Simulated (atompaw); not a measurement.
# Logarithmic derivatives: radium (Ra), PAW (atompaw)

Ra, PAW, made with atompaw 4.2.0.5 (PBE, scalar-relativistic). Core [Xe] 4f14 5d10, reference 6s2 6p6 6d0 7s2 7p0. Waves: 6s (bound); 7s (bound); 6p (bound); 7p (bound, empty); 6d (bound, empty); 6d channel at 0.55 Ry. Local part: bessel scheme, radius 2.90 bohr. Core correction: smooth core density matched at 2.85 bohr. Augmentation charge: sinc compensation charge, radius 2.75 bohr; PAW radius 3.00 bohr; waves and projectors: bloechl.

The phase is arctan(r·u′/u) with u = r·R(r), unwrapped; energies in Ry, scanned from -5 to 5 Ry. A pole is an energy at which the radial function vanishes at the test radius. The pseudo phase is shifted by a multiple of π to meet the all-electron one at the reference energy, and phase errors are pseudo minus all-electron; the curves can meet again beyond the range given. Levels narrower than the energy grid can be missing from the lists of poles.

For each channel, where are the poles, and over which energies does the pseudopotential scatter like the atom?

```
channel  radius (bohr)  reference energy (Ry)  poles, all-electron  poles, pseudo  unbroken range about the reference energy with phases within 0.05 rad  phase error 1 Ry above the reference energy (rad)
      s           3.02                  -0.24          -2.42, 3.40    -2.42, 3.18                                                              below 4.4                                             -0.010
      p           3.02                  -0.07                -0.77    -0.77, 4.95                                                        the whole range                                             -0.000
      d           3.02                  -0.10                 1.43           1.51                                                              below 1.1                                             -0.002
```

Phases in the p channel:

```tsv
E (Ry)	all-electron	pseudo
-5.00	1.405	1.405
-4.52	1.393	1.393
-4.04	1.379	1.379
-3.56	1.359	1.359
-3.08	1.330	1.330
-2.60	1.283	1.283
-2.12	1.182	1.182
-1.64	0.728	0.728
-1.16	-1.285	-1.285
-0.68	-1.599	-1.599
-0.20	-1.706	-1.706
0.28	-1.789	-1.789
0.76	-1.894	-1.894
1.24	-2.089	-2.091
1.72	-2.647	-2.660
2.20	-3.817	-3.841
2.68	-4.320	-4.334
3.16	-4.496	-4.506
3.64	-4.584	-4.593
4.12	-4.638	-4.648
4.60	-4.676	-4.688
```

The atompaw run behind this took 26 s of wall time on one thread (processor not recorded).
